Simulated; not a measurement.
Compare A (`[SiH3]NC(Cl)=[Se]`) with its isomer B (`N=C([SeH])[SiH2]Cl`).

Gas-phase electronic energies from the program, PBE0-D4/def2-TZVP geometries. CBS: MP2 limit from def2 TZ/QZ plus the TZ coupled-cluster correction, frozen cores. DFT in def2-TZVPP. B3LYP here is the variant with VWN-RPA as its local correlation; programs differ in this. For Se outer-core shells are correlated without core-valence functions, which leaves a few kJ/mol of doubt a bond. Scalar relativity is left out up to krypton. One conformer a species, not always the lowest.

(1) Which is lower in electronic energy at CCSD(T)/CBS, and by how much? (Best estimate.)

(2) Give E(B) − E(A) in kcal/mol with B3LYP-D4, ωB97M-V, CCSD(T)/def2-TZVPP, B2PLYP, MP2/def2-TZVPP, CCSD/def2-TZVPP, HF/def2-TZVPP. (Estimate.)

Largest T1 diagnostic: 0.016.

Results:

(1) The calculation gave: B, by 12.0 kcal/mol.

(2) The program gave: B3LYP-D4 -10.8, ωB97M-V -12.4, CCSD(T)/def2-TZVPP -12.7, B2PLYP -10.4, MP2/def2-TZVPP -10.0, CCSD/def2-TZVPP -13.9, HF/def2-TZVPP -14.2. None reverses the order clearly.

In def2-TZVPP, CCSD(T) changes the Hartree–Fock value by +1.5 kcal/mol (the triples alone add +1.1 kcal/mol) and MP2 changes it by +4.2 kcal/mol.

Wall-clock times of runs on species here (9 atoms): PBE0-D4/def2-TZVPP single point (2 runs), 5 to 5.5 s each; B97M-V/def2-TZVPP single point, 9.5 s; PBE0-D4/def2-TZVP relaxation (2 runs), 51 to 58 s each; CCSD(T)/def2-TZVPP single point (2 runs), 4.5 to 4.8 min each. They ran on 4 threads of Arm Neoverse V1 (where recorded). Some hosts were shared with other jobs. The program was a development build.
